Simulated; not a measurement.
Someone proposes this structure and relaxes it. C2H6OSi2, drawn as C1=C[SiH2][SiH2]O1.

```xyz
11

C     -1.1405    -0.5773     0.4398
C     -0.2158    -1.5410     0.3740
O      1.0811    -1.2345    -0.0550
Si     1.3998     0.4169    -0.4805
Si    -0.6244     1.1168    -0.0502
H     -2.1499    -0.7869     0.7678
H     -0.4657    -2.5566     0.6509
H      2.3882     1.0122     0.4306
H      1.7265     0.5370    -1.9089
H     -0.6678     2.0450     1.0890
H     -1.3314     1.5684    -1.2576
```
Charge 0, spin multiplicity 1.

The numbers are results of PBE0/def2-TZVP, restricted as run, not measurements.

After 7 energy evaluations the energy has fallen by 10.4 kcal/mol and the intended bonds are there. The end point (Cs): minimum.

Final geometry:
Bonds (Å): C1–C2 1.341, C1–Si5 1.856, C1–H6 1.084, C2–O3 1.352, C2–H7 1.088, O3–Si4 1.695, Si4–Si5 2.336, Si4–H8 1.485, Si4–H9 1.485, Si5–H10 1.488, Si5–H11 1.488; angles (°): C2–C1–Si5 115.9, C2–C1–H6 117.6, Si5–C1–H6 126.4, C1–C2–O3 125.1, C1–C2–H7 123.3, O3–C2–H7 111.6, C2–O3–Si4 117.1, O3–Si4–Si5 94.2, O3–Si4–H8 107.7, O3–Si4–H9 107.7, Si5–Si4–H8 118.2, Si5–Si4–H9 118.2, H8–Si4–H9 108.8, C1–Si5–Si4 87.7, C1–Si5–H10 114.3, C1–Si5–H11 114.3, Si4–Si5–H10 115.8, Si4–Si5–H11 115.8, H10–Si5–H11 108.1.

Bonds are judged by distance (1.2 times the sum of covalent radii, 1.32 for bridging hydrogen, 1.5 where pieces are held stiffly; atoms across a flat four-ring of two O, N, S or halogen bridges, and doubly bridged s-block atoms, are not joined).

The first relaxation and Hessian took about 8 core-minutes (a rough figure).
